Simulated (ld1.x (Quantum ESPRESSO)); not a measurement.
Building the TM potential for Eu (PBE, scalar-relativistic).

europium, norm-conserving Troullier–Martins (Kleinman–Bylander form), made with ld1.x (Quantum ESPRESSO) 7.5 (PBE, scalar-relativistic). Core [Kr] 4d10, reference 4f7 5s2 5p6 5d0 6s2 6p0. Waves: 5s (bound): rc 1.75 bohr; 5p (bound): rc 2.45 bohr; 5d (bound, empty): rc 2.70 bohr; 4f (bound): rc 1.35 bohr. Local part: all-electron potential smoothed inside 2.50 bohr (lloc = -1). Core correction: none.

Occupied shells without a wave of their own: 6s. They enter only through the test configuration that unscreens the potential.

(1) Does the generator finish with these settings?

Answers

(1) No. ld1.x (Quantum ESPRESSO) 7.5 stopped with "run_pseudo: Errors in PS-KS equation": the pseudo-atom solver did not find the valence states with the expected number of nodes, which is the usual sign of a ghost state. Before that it printed "Warning: n=2, l=0 expected 1 nodes, found 2".

Time and hardware: the run behind this lasted 1 s of wall time on one thread (processor not recorded).
